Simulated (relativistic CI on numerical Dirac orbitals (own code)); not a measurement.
**Slater and spin-orbit integrals, Ac¹⁶⁺**

These numbers are calculated, not measured: Dirac-Coulomb-Breit CI, KLI orbitals optimised for each configuration, model QED, unscaled Slater integrals (own radial code, finite nucleus).

Slater integrals F^k, G^k are unscaled and averaged over j, outside the closed core [Kr] 4d10 4f14; ζ comes from projecting the Hamiltonian with its Breit term on Σ l·s of the shell.

- 5s²5p⁶5d⁵: F^2(5d,5d) = 121260, F^4(5d,5d) = 83454, ζ(5d) = 24056 cm⁻¹; <r>(5d) = 0.87, <r^2>(5d) = 0.8499 (bohr units).
- 5s²5p⁶5d⁴5f: F^2(5d,5d) = 121400, F^4(5d,5d) = 83544, ζ(5d) = 24282, F^2(5d,5f) = 105700, F^4(5d,5f) = 71044, G^1(5d,5f) = 129450, G^3(5d,5f) = 82068, G^5(5d,5f) = 59487, ζ(5f) = 2768.1 cm⁻¹; <r>(5d) = 0.8684, <r^2>(5d) = 0.8472, <r>(5f) = 1.036, <r^2>(5f) = 1.217 (bohr units).
- 5s²5p⁵5d⁶: ζ(5p) = 250290, F^2(5d,5d) = 121400, F^4(5d,5d) = 83553, F^2(5p,5d) = 126500, G^1(5p,5d) = 156530, G^3(5p,5d) = 99648, ζ(5d) = 24255 cm⁻¹; <r>(5p) = 0.766, <r^2>(5p) = 0.6566, <r>(5d) = 0.8687, <r^2>(5d) = 0.8475 (bohr units).

Give the Racah parameters of the d shell in 5s²5p⁶5d⁵.

B = F²/49 − 5F⁴/441 = 1528 cm⁻¹ and C = 35F⁴/441 = 6623 cm⁻¹.

Averages of the first 10 configurations, taken without configuration mixing, which lowers the lowest level and can move excited configurations by several eV; other configurations of the list can lie among them:

| Configuration | Parity | States | Average energy above the lowest level (eV) |
| --- | --- | --- | --- |
| 5s²5p⁶5d⁵ | even | 252 | 17.2 |
| 5s²5p⁶5d⁴5f | odd | 2940 | 124.5 |
| 5s²5p⁵5d⁶ | odd | 1260 | 130.0 |
| 5s²5p⁶5d⁴6s | even | 420 | 99.7 |
| 5s²5p⁶5d⁴6p | odd | 1260 | 133.6 |
| 5s5p⁶5d⁶ | even | 420 | 224.2 |
| 5s²5p⁶5d³5f6s | odd | 3360 | 208.6 |
| 5s²5p⁶5d³6s6p | odd | 1440 | 217.8 |
| 5s²5p⁶5d⁴7s | even | 420 | 205.9 |
| 5s²5p⁶5d³6s² | even | 120 | 185.5 |

Timing: the calculation behind this took 2.7 s (wall time) on one thread of Arm Neoverse N1. The host was shared with other jobs.
